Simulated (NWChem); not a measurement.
```json
[
 {"": "A", "SMILES": "C=C[SiH3]", "formula": "C2H6Si", "geometry optimised at": "PBE0/def2-SVP"},
 {"": "B", "SMILES": "O=CC[SiH](Cl)Cl", "formula": "C2H4Cl2OSi", "geometry optimised at": "PBE0/def2-SVP"},
 {"": "C", "SMILES": "C#C[SiH2]C=C", "formula": "C4H6Si", "geometry optimised at": "PBE0/def2-SVP"},
 {"": "D", "SMILES": "[SiH3]Br", "formula": "SiH3Br", "geometry optimised at": "PBE0/def2-SVP"}
]
```

**Question.** Rank by solvation free energy in water, lowest first, as NWChem gives it at M06-2X/6-31G* with SMD on gas-phase geometries. Flexible species stand in one conformer each, which need not be the lowest.

**Answer.** B (-4.0 kcal/mol), D (0.1 kcal/mol), C (1.8 kcal/mol), A (2.4 kcal/mol)
